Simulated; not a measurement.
All-electron atom: neutral bohrium in [Rn] 5f13 6d6 7s2 (not the ground configuration).

Calculated with a radial shooting solver on a logarithmic mesh with Libxc functionals: Dirac Kohn-Sham, PBE, spin-unpolarised, spherical densities, point nucleus; open shells fill j = l - 1/2 first.

Energy parts (eV):
total: -1139728.24
kinetic: 1575179.62
electron-nucleus: -3109116.39
Hartree: 411677.45
exchange-correlation: -17468.93

Orbitals (lengths in bohr, moments of r in powers of bohr; <r^-3> diverges for s and p1/2):
orbital,occ.,eigenvalue (eV),<1/r>,<r^-3>,<r>
1s1/2,2,-170172.3,169.7,-,0.01063
2s1/2,2,-33824.92,44.62,-,0.04373
2p1/2,2,-32723.49,44.30,-,0.03450
2p3/2,4,-24303.13,27.21,62070,0.04706
3s1/2,2,-8938.829,15.74,-,0.1153
3p1/2,2,-8448.165,15.57,-,0.1074
3p3/2,4,-6432.621,11.02,16500,0.1297
3d3/2,4,-5723.671,10.92,2978,0.1109
3d5/2,6,-5361.564,10.19,2062,0.1171
4s1/2,2,-2484.500,6.704,-,0.2480
4p1/2,2,-2256.142,6.564,-,0.2445
4p3/2,4,-1692.592,5.014,4726,0.2860
4d3/2,4,-1352.786,4.845,827.0,0.2781
4d5/2,6,-1257.952,4.584,553.3,0.2894
4f5/2,6,-810.8594,4.362,148.0,0.2696
4f7/2,8,-783.5199,4.265,135.2,0.2749
5s1/2,2,-613.8078,3.071,-,0.4957
5p1/2,2,-516.3213,2.948,-,0.5074
5p3/2,4,-361.1459,2.349,1294,0.5912
5d3/2,4,-223.4579,2.140,200.6,0.6329
5d5/2,6,-200.9914,2.033,131.4,0.6592
6s1/2,2,-100.7704,1.328,-,1.044
6p1/2,2,-68.4743,1.205,-,1.134
5f5/2,6,-42.6827,1.616,23.69,0.8094
6p3/2,4,-39.6711,0.9432,221.7,1.384
5f7/2,7,-38.4789,1.573,21.16,0.8301
7s1/2,2,-7.4168,0.4496,-,2.836
6d3/2,4,-6.0702,0.6466,17.37,2.019
6d5/2,2,-4.2524,0.5893,10.05,2.219

The highest occupied level is 6d5/2 at -4.252 eV. The density falls to 0.001 e/bohr^3 at r = 4.65 bohr.

Run time: the run behind this took 0.23 s of wall time on one thread (processor not recorded).
